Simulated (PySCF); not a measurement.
Ga(F)2(OH)(NH3) (F2GaH4NO), SMILES N.[OH][Ga]([F])[F] (of its parts, which are bonded in the computed structure), neutral, multiplicity 1.

Geometry optimised at PBE0-D3(BJ)/def2-SVP. The structure was generated by enumeration; whether it is a known compound was not checked. One conformer was computed; it need not be the lowest.

All values below come from PySCF 2.14.0 with TDDFT-ωB97X/def2-SVPD.

Vertical excitations. The molecule is in vacuum. State labels are in the subgroup Cs.

Computed lowest excited states:
```
state  symmetry  energy (eV)  λ (nm)      f                                                             main pairs
-----  --------  -----------  ------  -----  ---------------------------------------------------------------------
S1           A"         7.18     173  0.053                                       HOMO→LUMO 64 %, HOMO→LUMO+1 25 %
S2           A'         8.12     153  0.128                                   HOMO−1→LUMO 72 %, HOMO−1→LUMO+1 15 %
S3           A"         8.87     140  0.052                                   HOMO−2→LUMO 63 %, HOMO−2→LUMO+1 11 %
S4           A"         8.92     139  0.003                                       HOMO→LUMO+1 56 %, HOMO→LUMO 23 %
S5           A'         8.99     138  0.189                                                       HOMO−3→LUMO 76 %
S6           A"         8.99     138  0.002                                   HOMO−4→LUMO 63 %, HOMO−4→LUMO+1 10 %
S7           A'         9.29     134  0.072                                   HOMO−5→LUMO 59 %, HOMO−5→LUMO+1 11 %
S8           A"         9.37     132  0.000  HOMO→LUMO+2 41 %, HOMO→LUMO+5 21 %, HOMO→LUMO+4 14 %, HOMO→LUMO+7 7 %
S9           A'         9.73     127  0.007                  HOMO−1→LUMO+1 57 %, HOMO−1→LUMO 13 %, HOMO→LUMO+6 9 %
T1           A"         6.81     182      0                                       HOMO→LUMO 58 %, HOMO→LUMO+1 27 %
T2           A'         7.54     165      0                                   HOMO−1→LUMO 57 %, HOMO−1→LUMO+1 26 %
T3           A"         8.53     145      0                                   HOMO−2→LUMO 58 %, HOMO−2→LUMO+1 14 %
T4           A'         8.62     144      0                                                       HOMO−3→LUMO 72 %
```
Triplets are in the Tamm–Dancoff approximation, which puts them higher than full response would, so one can lie above its singlet here.
